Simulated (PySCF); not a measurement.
F2Mg, charge -1, doublet, at a GFN2-xTB geometry (such geometries of metal compounds can be far from the true shape) (a state made from the parent by changing its charge; the spin is typed, not shown lowest) (in this run its highest filled SCF level lies above zero, so its values depend strongly on the basis, on diffuse functions most of all); BLYP/aug-cc-pVDZ in PySCF.

A correct input:

The PySCF input:
```python
from pyscf import gto, scf, dft

mol = gto.Mole()
mol.atom = '''
    Mg    0.000000    0.000000    0.000000
    F     0.000000    0.000000    1.798162
    F    -0.000000   -0.000000   -1.798162
'''
mol.basis = 'aug-cc-pvdz'
mol.charge = -1
mol.spin = 1
mol.verbose = 4
mol.build()

mf = dft.UKS(mol)
mf.xc = 'blyp'
mf.kernel()
mf.analyze()
```

It converges to -399.94329 Eh.

Edit:
```diff
 mol.spin = 1
+mol.max_memory = 4
 mol.build()
```

Q: What happens when this is run?

A: max_memory was typed in GB, but PySCF reads MB. The program accepts it and gives the same energy as the correct input, -399.94329 Eh, so here the slip does no harm.

Edit:
```diff
 '''
-mol.basis = 'aug-cc-pvdz'
+mol.basis = 'aug-cc-pvvdz'
 mol.charge = -1
```

Q: What happens when this is run?

A: The basis name is misspelt as aug-cc-pvvdz. The program stops before any SCF cycle: `pyscf.lib.exceptions.BasisNotFoundError: aug-cc-pvvdz`.

Edit:
```diff
 mol.charge = -1
-mol.spin = 1
+mol.spin = 2
 mol.build()
```

Q: Predict the outcome of the edited job.

A: spin was given the multiplicity 2S+1, but PySCF reads 2S. The program stops before any SCF cycle: `RuntimeError: Electron number 31 and spin 2 are not consistent`.

Edit:
```diff
 mf.xc = 'blyp'
+mf.max_cycle = 4
 mf.kernel()
```

Q: What does the program do after this edit?

A: max_cycle is too small for the SCF. The run doesn't converge: `SCF not converged.`.
